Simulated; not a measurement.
Mg+, configuration [Ne] 3s1.

All-electron calculation, Dirac Kohn-Sham, PBEsol, spin-unpolarised, spherical densities, finite nucleus; Fermi nuclear charge, rms radius 3.057 fm. Program: a radial shooting solver on a logarithmic mesh with Libxc functionals.

Energy parts (eV):
part                      energy
total                  -5430.014
kinetic                 5436.849
electron-nucleus      -12945.500
Hartree                 2505.691
exchange-correlation    -427.054

Orbitals (lengths in bohr, moments of r in powers of bohr; r(max) is where P^2 peaks; r(90%) holds 90 % of the orbital's charge):
\begin{tabular}{lrrrrrr}
orbital & occ. & eigenvalue (eV) & r(90%) & <r> & r(max) & <r^4> \\ \hline
1s1/2 & 2 & -1265.772 & 0.234 & 0.1308 & 0.08519 & 0.001382 \\
2s1/2 & 2 & -88.6509 & 1.11 & 0.6976 & 0.5475 & 0.6569 \\
2p1/2 & 2 & -55.7898 & 1.17 & 0.6863 & 0.4774 & 0.8672 \\
2p3/2 & 4 & -55.5012 & 1.18 & 0.6886 & 0.4790 & 0.8780 \\
3s1/2 & 1 & -11.3100 & 4.23 & 2.803 & 2.377 & 134.9 \\
\end{tabular}

The highest occupied level is 3s1/2 at -11.310 eV. Summed over all electrons, <r^2> = 13.92 bohr^2, which gives a Langevin (diamagnetic) susceptibility term of -11 x 10^-6 cm^3/mol. The density falls to 0.001 e/bohr^3 at r = 3.82 bohr. For comparison, the ionisation energy in NIST's Atomic Spectra Database is 15.035 eV (measured). In exact Kohn-Sham theory the highest level is minus the ionisation energy, but local and semilocal functionals leave it too shallow, through self-interaction and a potential that decays too fast; potentials with the right tail come closer.

Beside tabulated values, note that spin-unpolarised runs miss the spin-polarisation part of the exchange energy of open shells.

The run behind this took 0.06 s of wall time on one thread (processor not recorded).
